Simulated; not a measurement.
Species: Ra78+. Configuration: [He] 2s2 2p4 3p2 (not the ground configuration). Method: scalar-relativistic Kohn-Sham, PBE, spin-polarised, spherical densities, finite nucleus; open shells are filled with parallel spins first (spin-orbit coupling, left out, can overturn this in heavy ions); Fermi nuclear charge, rms radius 5.7211 fm; computed with a radial shooting solver on a logarithmic mesh with Libxc functionals.

Normalised radial functions P(r) = r R(r), r in bohr:

```
   r/bohr * 2s up, o 2p up, + 2p down (the largest magnitude, 4.25, reaches the edge; | marks zero, & curves that meet)
 0.000784                             &     *
  0.00108                             &      *
 0.001487                             &        *
 0.002048                             |&        *
  0.00282                             |&          *
 0.003883                             | &           *
 0.005348                             |  &           *
 0.007364                             |    &        *
  0.01014                             |       &   *
  0.01397                             |      *    &
  0.01908                           * |                &
  0.02628                *            |                     &
  0.03618       *                     |                         &
  0.04983  *                          |                         &
  0.06862      *                      |                    &
   0.0945               *             |            &
   0.1301                        *    |    &
   0.1792                            *|&
   0.2468                             &
   0.3399                             &
   0.4681                             &
```

2s up: eigenvalue -26943 eV, 1 radial node at r = 0.0179 bohr, <r> = 0.0600 bohr, 90 % of the charge inside 0.0933 bohr. 2p up: eigenvalue -24023 eV, 0 radial nodes, <r> = 0.0549 bohr, 90 % of the charge inside 0.0893 bohr. 2p down: eigenvalue -23935 eV, 0 radial nodes, <r> = 0.0549 bohr, 90 % of the charge inside 0.0894 bohr.

Timing: the calculation behind this took 0.08 s of wall time on one thread (processor not recorded).
